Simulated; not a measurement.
Reaction (redistribution): `[CH3][In]([OH])[Br]` + `[NH2][Al]([SH])[SH]` → `[CH3][In]([NH2])[OH]` + `[SH][Al]([SH])[Br]`

Program: an electronic-structure code. Geometries: PBE0-D4/def2-TZVP. ΔE: electronic, gas phase. CBS: MP2 limit from def2 TZ/QZ plus the TZ coupled-cluster correction, frozen cores. This one scheme is used for every species. Functionals use def2-TZVPP. def2 core potentials past Kr. For Br, In outer-core shells are correlated without core-valence functions, which leaves a few kJ/mol of doubt a bond. Scalar relativity is left out up to krypton. One conformer a species, not always the lowest.

| species | B2PLYP energy (Eh) |
| --- | --- |
| `[CH3][In]([OH])[Br]` | -2879.47597 |
| `[NH2][Al]([SH])[SH]` | -1095.75519 |
| `[CH3][In]([NH2])[OH]` | -361.58527 |
| `[SH][Al]([SH])[Br]` | -3613.61954 |

(1) Work out ΔE.

Largest T1 diagnostic among the species: 0.015.

Results:

(1) ΔE = (-361.58527) + (-3613.61954) − (-2879.47597) − (-1095.75519) = 0.02635 Eh = +69.2 kJ/mol. CCSD(T)/CBS gives +62.2 kJ/mol.

From PBE to PBE0 (25 % exact exchange), in def2-TZVPP and without D4, ΔE moves by +3.8 kJ/mol. At CCSD(T), def2-SVP lies +7.8 kJ/mol from the extrapolated value and def2-TZVPP +1.7 kJ/mol.

Wall times of runs on species here: PBE0-D4/def2-TZVP vibrational analysis (4 runs), 89 s to 2.8 min each. They ran on 2 to 4 threads of AMD EPYC 7R13 or Arm Neoverse V2 (where recorded), plus one NVIDIA H100 GPU for one of the runs. Some shared hosts and GPUs; development build.
